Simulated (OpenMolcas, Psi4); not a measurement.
## A ladder of methods for CH6AlNO (SMILES [CH3][Al]([NH2])[OH])

CH6AlNO has 10 atoms, charge 0, and is taken as a singlet. As SMILES, `[CH3][Al]([NH2])[OH]`. The coordinates come from a PBE0-D4/def2-TZVP relaxation. This is one conformer, not always the lowest.

Quantity: the vertical ionisation energy (to the doublet cation), in eV. The values are calculated.

```
                                                       level                   kind     program  value (eV)  less CCSD(T)/6-31G*  CPU time (all runs)
                           BLYP/6-31G* (spherical functions)                    GGA  OpenMolcas        8.99                -0.24                    -
                            PBE/6-31G* (spherical functions)                    GGA  OpenMolcas        9.14                -0.09                    -
                         revPBE/6-31G* (spherical functions)                    GGA  OpenMolcas        9.03                -0.20                    -
                          BHLYP/6-31G* (spherical functions)          global hybrid        Psi4        9.37                +0.14                 26 s
                         M06-2X/6-31G* (spherical functions)        hybrid meta-GGA        Psi4        9.70                +0.47                 65 s
                           PBE0/6-31G* (spherical functions)          global hybrid  OpenMolcas        9.43                +0.20                    -
                          B3LYP/6-31G* (Cartesian functions)          global hybrid  OpenMolcas        9.42                +0.19                    -
CCSD(T)/6-31G* (spherical functions), open shells restricted  coupled cluster or CI  OpenMolcas        9.23                 0.00                    -
```

CCSD(T)/6-31G* (spherical functions), open shells restricted is the highest level here, not the true value. The values span 8.99 to 9.70 eV. Times are those of the runs behind each value, whatever else they computed, on shared processors of several kinds: orders of magnitude only.

Wall-clock times with 10 atoms in the input: Psi4 (4 runs), 9.3 to 42 s each. They ran on one thread of Intel Xeon 6975P-C (Granite Rapids) or Intel Xeon Platinum 8259CL (Skylake/Cascade Lake). The times give a sense of scale. The hosts were shared, so the times are rough.
